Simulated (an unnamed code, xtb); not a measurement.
# C2H4AlN: which of two isomers lies lower

We compare a, `C=C=[N][AlH2]`, a singlet, with b, `CC=[N][Al]`, a singlet. Both are isolated molecules in the gas phase, relaxed with B3LYP/6-31G*; the shapes shown needn't be the lowest conformers.

a (Å):

| atom | x (Å) | y (Å) | z (Å) |
| --- | --- | --- | --- |
| C | -2.7436 | 1.0614 | 1.3008 |
| C | -1.4531 | 0.8637 | 1.0942 |
| Al | 1.4667 | 0.4156 | 0.6272 |
| N | -0.2744 | 0.6831 | 0.9055 |
| H | -3.4748 | 0.6983 | 0.5882 |
| H | -3.0828 | 1.5884 | 2.1849 |
| H | 2.4552 | 0.9810 | 1.7211 |
| H | 1.8638 | -0.3626 | -0.6881 |

b (Å):

```yaml
atoms:
  - { symbol: C, position_ang: [-0.7883, 0.4804, 1.9548] }
  - { symbol: C, position_ang: [-0.3881, 0.4698, 0.4989] }
  - { symbol: Al, position_ang: [-0.9308, 2.6926, -1.5322] }
  - { symbol: N, position_ang: [-0.6148, 1.3886, -0.3310] }
  - { symbol: H, position_ang: [0.1016, 0.3718, 2.5898] }
  - { symbol: H, position_ang: [-1.3108, 1.4056, 2.2093] }
  - { symbol: H, position_ang: [-1.4345, -0.3809, 2.1729] }
  - { symbol: H, position_ang: [0.1475, -0.4500, 0.1918] }
```

Task: Estimate E(b) − E(a) at the level CCSD(T)/def2-TZVP.

Result: Calculated at CCSD(T)/def2-TZVP: E(b) − E(a) = −9.2 kcal/mol, so structure b lies lower.

Level by level:

| level | geometry | E(b) − E(a) (kcal/mol) | departure from the last row (kcal/mol) | job, with rough time for the two |
| --- | --- | --- | --- | --- |
| GFN2-xTB | GFN2-xTB | +27.6 | +36.9 | optimisation |
| HF/STO-3G | GFN2-xTB | −7.6 | +1.6 | single point, 0.16 s |
| r2SCAN-D4/def2-SVP | GFN2-xTB | −11.5 | −2.3 | single point, 2.1 s |
| B3LYP/6-31G* | B3LYP/6-31G* | −11.0 | −1.7 | optimisation, 26 s |
| HF/def2-TZVP | B3LYP/6-31G* | −5.4 | +3.8 | part of the CCSD(T) run |
| MP2/def2-TZVP | B3LYP/6-31G* | −6.3 | +3.0 | part of the CCSD(T) run |
| CCSD(T)/def2-TZVP | B3LYP/6-31G* | −9.2 |  | single point, 34 s |

As drawn, b has 1 C–C, 2 C–H in place of 1 C=C, 2 Al–H.

GFN2-xTB puts the two in the other order. The largest departure from CCSD(T)/def2-TZVP is that of GFN2-xTB, 36.9 kcal/mol.

With harmonic frequencies from B3LYP/6-31G* (ideal gas, rigid rotor, one conformer each, 298.15 K, 1 atm): on the last row, ΔE + ΔZPE = −3.2, ΔH = −3.4, ΔG = −3.9 kcal/mol.

The correlated steps freeze 8 core orbitals. Codes used: unnamed code, xtb 6.7.1; the last row on 2 threads of Arm Neoverse V2 on a shared host.
